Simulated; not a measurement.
Computed order of ionisation of flerovium. At each step one electron was removed from each of the four highest sub-shells of the ion before, moves of one valence electron (up to charge 6) and the configuration listed by NIST were tried, and the lowest configuration was kept. Calculated with a radial shooting solver on a logarithmic mesh with Libxc functionals: Dirac Kohn-Sham, BLYP, spin-unpolarised, spherical densities, finite nucleus; Fermi nuclear charge, rms radius of each element as measured or else 0.836 A^(1/3) + 0.57 fm. Sub-shells are occupied by j as written (lower j first in brackets).

\begin{tabular}{lrrr}
species & lowest configuration found & margin to the next tried (eV) & IE (eV) \\ \hline
Fl & [Rn] 5f14 6d10 7s2 7p(1/2: 2, 3/2: 0) & 12.531 & 8.587 \\
Fl+ & [Rn] 5f14 6d10 7s2 7p(1/2: 1, 3/2: 0) & 8.846 & 16.694 \\
Fl2+ & [Rn] 5f14 6d10 7s2 & 9.400 & 35.483 \\
Fl3+ & [Rn] 5f14 6d10 7s1 & 1.693 & 46.056 \\
Fl4+ & [Rn] 5f14 6d10 & 2.671 & 60.781 \\
Fl5+ & [Rn] 5f14 6d(3/2: 4, 5/2: 5) & 4.328 & 75.025 \\
Fl6+ & [Rn] 5f14 6d(3/2: 4, 5/2: 4) & 5.237 & 89.852 \\
Fl7+ & [Rn] 5f14 6d(3/2: 4, 5/2: 3) & 5.517 & 105.21 \\
Fl8+ & [Rn] 5f14 6d(3/2: 4, 5/2: 2) & 5.802 & 121.05 \\
Fl9+ & [Rn] 5f14 6d(3/2: 4, 5/2: 1) & 6.092 & 137.35 \\
Fl10+ & [Rn] 5f14 6d(3/2: 4, 5/2: 0) & 6.387 & 160.76 \\
Fl11+ & [Rn] 5f14 6d(3/2: 3, 5/2: 0) & 54.404 & 178.50 \\
Fl12+ & [Rn] 5f14 6d(3/2: 2, 5/2: 0) & 55.373 & 196.63 \\
Fl13+ & [Rn] 5f14 6d(3/2: 1, 5/2: 0) & 56.340 & 215.13 \\
\end{tabular}

Spin polarisation and multiplet splitting are left out, so open shells lie too high by an amount that depends on their filling.

Run times: 15 timed runs behind this took 0.24 to 5.4 s of wall time each (median 0.26 s), on one thread (processor not recorded).
